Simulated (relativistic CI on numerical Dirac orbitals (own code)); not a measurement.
Energy levels of Th37+

Computed by Dirac-Coulomb-Breit CI, KLI orbitals optimised for each configuration, model QED, unscaled Slater integrals (own radial code, finite nucleus).

Configuration list (outside the closed core [Ar] 3d10): 4s²4p⁶4d¹⁰4f⁷, 4s²4p⁶4d⁹4f⁸, 4s²4p⁶4d¹⁰4f⁶5s, 4s²4p⁶4d¹⁰4f⁶5p, 4s²4p⁶4d¹⁰4f⁵5s², 4s²4p⁵4d¹⁰4f⁸, 4s4p⁶4d¹⁰4f⁸, 4s²4p⁶4d¹⁰4f⁶6s, 4p⁶4d¹⁰4f⁹. Levels of other configurations are missing.

The lowest level is 4s²4p⁶4d¹⁰4f⁷ ⁸S°7/2, with 32 % of that term; Hund's rules for 4s²4p⁶4d¹⁰4f⁷ give ⁸S° with J = 7/2, in agreement.

| No. | Configuration | Term | J | E (cm⁻¹) | % | Landé g | jj configuration (%) |
| --- | --- | --- | --- | --- | --- | --- | --- |
| 1 | 4s²4p⁶4d¹⁰4f⁷ | ⁸S° | 7/2 | 0.0 | 32 | 1.645 | 4f7/2 (48) |
| 2 | 4s²4p⁶4d¹⁰4f⁷ | ⁸S° | 7/2 | 59522.6 | 25 | 1.205 | 4f7/2 (45) |
| 3 | 4s²4p⁶4d¹⁰4f⁷ | ⁶D° | 5/2 | 102011.6 | 22 | 1.394 | 4f5/2^5 4f7/2^2 (81) |
| 4 | 4s²4p⁶4d¹⁰4f⁷ | ⁴H° | 9/2 | 106546.5 | 23 | 1.111 | 4f5/2^5 4f7/2^2 (91) |
| 5 | 4s²4p⁶4d¹⁰4f⁷ | ⁶I° | 7/2 | 116154.7 | 20 | 1.119 | 4f5/2^5 4f7/2^2 (59) |
| 6 | 4s²4p⁶4d¹⁰4f⁷ | ⁴K° | 17/2 | 117478.2 | 33 | 1.139 | 4f5/2^5 4f7/2^2 (84) |
| 7 | 4s²4p⁶4d¹⁰4f⁷ | ⁶P° | 3/2 | 126517.3 | 37 | 1.909 | 4f5/2^5 4f7/2^2 (58) |
| 8 | 4s²4p⁶4d¹⁰4f⁷ | ⁶I° | 11/2 | 128846.1 | 29 | 1.087 | 4f5/2^5 4f7/2^2 (75) |
| 9 | 4s²4p⁶4d¹⁰4f⁷ | ⁶I° | 13/2 | 134866.6 | 28 | 1.105 | 4f5/2^5 4f7/2^2 (75) |
| 10 | 4s²4p⁶4d¹⁰4f⁷ | ⁶F° | 9/2 | 143471.2 | 17 | 1.163 | 4f5/2^5 4f7/2^2 (65) |
| 11 | 4s²4p⁶4d¹⁰4f⁷ | ⁶I° | 15/2 | 144850.1 | 41 | 1.157 | 4f5/2^5 4f7/2^2 (55) |
| 12 | 4s²4p⁶4d¹⁰4f⁷ | ⁴D° | 7/2 | 152229.4 | 26 | 1.287 | 4f5/2^5 4f7/2^2 (56) |
| 13 | 4s²4p⁶4d¹⁰4f⁷ | ⁶D° | 5/2 | 161190.8 | 21 | 1.078 | 4f5/2^5 4f7/2^2 (57) |
| 14 | 4s²4p⁶4d¹⁰4f⁷ | ⁶G° | 11/2 | 166983.2 | 27 | 1.203 | 4f5/2^5 4f7/2^2 (69) |
| 15 | 4s²4p⁶4d¹⁰4f⁷ | ⁶D° | 9/2 | 175876.1 | 24 | 1.207 | 4f5/2^4 4f7/2^3 (69) |
| 16 | 4s²4p⁶4d¹⁰4f⁷ | ⁶H° | 13/2 | 180844.8 | 22 | 1.150 | 4f5/2^5 4f7/2^2 (69) |
| 17 | 4s²4p⁶4d¹⁰4f⁷ | ⁴D° | 3/2 | 181534.3 | 29 | 0.798 | 4f5/2^5 4f7/2^2 (51) |
| 18 | 4s²4p⁶4d¹⁰4f⁷ | ⁴G° | 7/2 | 181635.1 | 15 | 1.074 | 4f5/2^4 4f7/2^3 (45) |
| 19 | 4s²4p⁶4d¹⁰4f⁷ | ⁶I° | 17/2 | 182932.2 | 34 | 1.051 | 4f5/2^4 4f7/2^3 (79) |
| 20 | 4s²4p⁶4d¹⁰4f⁷ | ⁶P° | 5/2 | 187069.3 | 37 | 1.392 | 4f5/2^4 4f7/2^3 (60) |
| 21 | 4s²4p⁶4d¹⁰4f⁷ | ⁶I° | 11/2 | 189961.1 | 33 | 1.115 | 4f5/2^4 4f7/2^3 (69) |
| 22 | 4s²4p⁶4d¹⁰4f⁷ | ⁴F° | 7/2 | 194295.0 | 18 | 1.071 | 4f5/2^4 4f7/2^3 (47) |
| 23 | 4s²4p⁶4d¹⁰4f⁷ | ⁶D° | 1/2 | 194963.8 | 57 | 2.236 | 4f5/2^4 4f7/2^3 (51) |
| 24 | 4s²4p⁶4d¹⁰4f⁷ | ⁶I° | 13/2 | 197274.7 | 37 | 1.132 | 4f5/2^4 4f7/2^3 (57) |
| 25 | 4s²4p⁶4d¹⁰4f⁷ | ⁶D° | 3/2 | 198601.3 | 26 | 1.559 | 4f5/2^4 4f7/2^3 (76) |
| 26 | 4s²4p⁶4d¹⁰4f⁷ | ⁴D° | 1/2 | 202958.6 | 37 | 0.441 | 4f5/2^4 4f7/2^3 (53) |
| 27 | 4s²4p⁶4d¹⁰4f⁷ | ⁶I° | 15/2 | 206602.2 | 26 | 1.118 | 4f5/2^4 4f7/2^3 (48) |
| 28 | 4s²4p⁶4d¹⁰4f⁷ | ⁴G° | 9/2 | 207826.6 | 23 | 1.054 | 4f5/2^5 4f7/2^2 (57) |
| 29 | 4s²4p⁶4d¹⁰4f⁷ | ⁴N° | 19/2 | 211507.8 | 37 | 1.043 | 4f5/2^4 4f7/2^3 (97) |
| 30 | 4s²4p⁶4d¹⁰4f⁷ | ⁴N° | 23/2 | 212956.2 | 44 | 1.060 | 4f5/2^4 4f7/2^3 (96) |
| 31 | 4s²4p⁶4d¹⁰4f⁷ | ⁴G° | 9/2 | 215678.1 | 21 | 1.129 | 4f5/2^4 4f7/2^3 (72) |
| 32 | 4s²4p⁶4d¹⁰4f⁷ | ⁴L° | 13/2 | 217370.9 | 28 | 1.062 | 4f5/2^4 4f7/2^3 (92) |
| 33 | 4s²4p⁶4d¹⁰4f⁷ | ⁶G° | 7/2 | 221779.5 | 32 | 1.112 | 4f5/2^4 4f7/2^3 (82) |
| 34 | 4s²4p⁶4d¹⁰4f⁷ | ²F° | 5/2 | 222782.9 | 25 | 0.831 | 4f5/2^4 4f7/2^3 (60) |
| 35 | 4s²4p⁶4d¹⁰4f⁷ | ⁴K° | 11/2 | 223507.8 | 28 | 1.044 | 4f5/2^4 4f7/2^3 (89) |
| 36 | 4s²4p⁶4d¹⁰4f⁷ | ⁴N° | 21/2 | 227473.6 | 46 | 1.050 | 4f5/2^4 4f7/2^3 (88) |
| 37 | 4s²4p⁶4d¹⁰4f⁷ | ⁴L° | 15/2 | 228478.9 | 43 | 1.025 | 4f5/2^4 4f7/2^3 (82) |
| 38 | 4s²4p⁶4d¹⁰4f⁷ | ²P° | 3/2 | 231896.8 | 24 | 1.465 | 4f5/2^4 4f7/2^3 (41) |
| 39 | 4s²4p⁶4d¹⁰4f⁷ | ⁴H° | 11/2 | 233322.2 | 35 | 1.094 | 4f5/2^4 4f7/2^3 (92) |
| 40 | 4s²4p⁶4d¹⁰4f⁷ | ⁶H° | 5/2 | 234116.6 | 21 | 0.977 | 4f5/2^4 4f7/2^3 (67) |
| 41 | 4s²4p⁶4d¹⁰4f⁷ | ⁶G° | 9/2 | 237554.8 | 22 | 1.061 | 4f5/2^4 4f7/2^3 (80) |
| 42 | 4s²4p⁶4d¹⁰4f⁷ | ²G° | 7/2 | 240217.5 | 17 | 1.200 | 4f5/2^3 4f7/2^4 (45) |
| 43 | 4s²4p⁶4d¹⁰4f⁷ | ⁶F° | 5/2 | 241920.0 | 27 | 1.065 | 4f5/2^4 4f7/2^3 (65) |
| 44 | 4s²4p⁶4d¹⁰4f⁷ | ²I° | 11/2 | 245142.9 | 23 | 1.054 | 4f5/2^4 4f7/2^3 (78) |
| 45 | 4s²4p⁶4d¹⁰4f⁷ | ⁴G° | 7/2 | 245706.4 | 30 | 0.991 | 4f5/2^4 4f7/2^3 (77) |

Energies count from the lowest computed level; ° marks odd parity. Filled j subshells are mostly left out of the jj labels.

The mean weight of the leading LS term, summed over parents, in these 45 levels is 29 %, and that of the leading jj configuration (from the same eigenvectors) 68 %, so jj coupling describes them better and the LS labels are nominal.

At this charge energies of transitions that change n are usually good to better than 1 %, and those within a shell (Δn = 0) to a few per cent. Terms inside the open d or f shell come out 10 to 20 % too wide with unscaled integrals.

LS names give the leading component of a level, which can be under half, so a name can repeat, a term be missing and a line seem to break the LS rules.

The run behind this took 13 s (wall time) on one thread (processor not recorded).
